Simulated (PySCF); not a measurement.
## [WO3(CN)]− at several levels of theory

Computed with PySCF 2.14.0 (density fitting, no spin-orbit coupling) at the geometry relaxed with PBE:

```xyz
6
[WO3(CN)]− (singlet)
W     0.1094   -0.1094    0.1094
O     1.1106    0.9386    1.1106
O    -0.9386   -1.1106    1.1106
O     1.1106   -1.1106   -0.9386
C    -1.1364    1.1364   -1.1364
N    -1.8165    1.8165   -1.8165
```

```json
{"level": "PBE", "basis": "W def2-SVP with ECP60, O def2-SVP, C def2-SVP, N def2-SVP", "state": "singlet", "HOMO (eV)": "-2.06", "gap (eV)": "3.90", "charge on W1 (e)": "0.76", "dipole about the centre of mass (D)": "0.99", "largest force component (eV/Å)": "0.01"}
{"level": "HF", "basis": "the same", "state": "singlet", "HOMO (eV)": "-7.94", "gap (eV)": "13.67", "charge on W1 (e)": "1.56", "dipole about the centre of mass (D)": "0.19", "largest force component (eV/Å)": "3.24"}
{"level": "wB97X", "basis": "the same", "state": "singlet", "HOMO (eV)": "-6.14", "gap (eV)": "10.79", "charge on W1 (e)": "1.00", "dipole about the centre of mass (D)": "0.71", "largest force component (eV/Å)": "1.29"}
{"level": "BP86", "basis": "the same", "state": "singlet", "HOMO (eV)": "-2.18", "gap (eV)": "3.91", "charge on W1 (e)": "0.79", "dipole about the centre of mass (D)": "1.00", "largest force component (eV/Å)": "0.06"}
{"level": "PBE", "basis": "W def2-TZVP with ECP60, O def2-TZVP, C def2-TZVP, N def2-TZVP", "state": "singlet", "HOMO (eV)": "-2.30", "gap (eV)": "3.85", "charge on W1 (e)": "1.07", "dipole about the centre of mass (D)": "1.26", "largest force component (eV/Å)": "0.52"}
{"level": "PBE", "basis": "W x2c-SVPall, O x2c-SVPall, C x2c-SVPall, N x2c-SVPall", "state": "singlet", "HOMO (eV)": "-2.20", "gap (eV)": "3.79", "charge on W1 (e)": "0.58", "dipole about the centre of mass (D)": "1.02", "largest force component (eV/Å)": "0.49"}
```

Charges are Mulliken's, which hang on the basis. The relaxation used the grid (50, 194), these runs (75, 302) or, all-electron (x2c bases, spin-free X2C Hamiltonian), (99, 590).

Q: What does TPSSh with W def2-SVP with ECP60, O def2-SVP, C def2-SVP, N def2-SVP give here?

A: state singlet, HOMO (eV) -2.84, gap (eV) 5.02, charge on W1 (e) 0.99, dipole about the centre of mass (D) 0.90, largest force component (eV/Å) 0.60. Time: 14 s on 2 threads of Intel(R) Xeon(R) Processor @ 2.70GHz, on a shared host, from an already converged density.

In the first row's basis the gap widens with exact exchange: 3.9 eV for PBE, BP86 (none); 5.0 eV for TPSSh (a fixed share); 10.8 to 13.7 eV for wB97X, Hartree–Fock (rising or full at long range).
